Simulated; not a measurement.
Coupled-cluster diagnostics for AlMe2(PH2) (C2H8AlP).

Geometry of the singlet (r2SCAN-D4/def2-SVP):

```xyz
12

Al    0.151    0.017   -0.005
C    -0.967    1.566   -0.436
H    -0.406    2.505   -0.280
H    -1.880    1.627    0.179
H    -1.277    1.574   -1.496
C    -0.229   -1.134    1.532
H    -1.236   -1.583    1.454
H    -0.238   -0.537    2.463
H     0.491   -1.957    1.675
P     2.114   -0.313   -1.238
H     1.958   -1.730   -1.338
H     1.519   -0.034   -2.508
```

Correlated methods freeze 12 core orbitals.

Q: Estimate the CCSD(T) correlation energy, the shares of MP2 and (T), T1 and the reference's ⟨S²⟩ for: charge 0, singlet, own geometry in def2-TZVPP; and the rough time on 4 threads of Arm Neoverse V1 on a shared host.

A: 
| state | basis | correlation (eV) | MP2 share (%) | (T) share (%) | T1 | ⟨S²⟩ (pure) | wall time |
| --- | --- | --- | --- | --- | --- | --- | --- |
| charge 0, singlet, own geometry | def2-TZVPP | -18.585 | 87.6 | 3.8 | 0.012 | 0.00 (0.00) | 7 min |
Customary marks for T1 are 0.02 (closed shells), 0.045 (open shells) and about 0.05 (3d metals). T1 stays under 0.02 throughout.
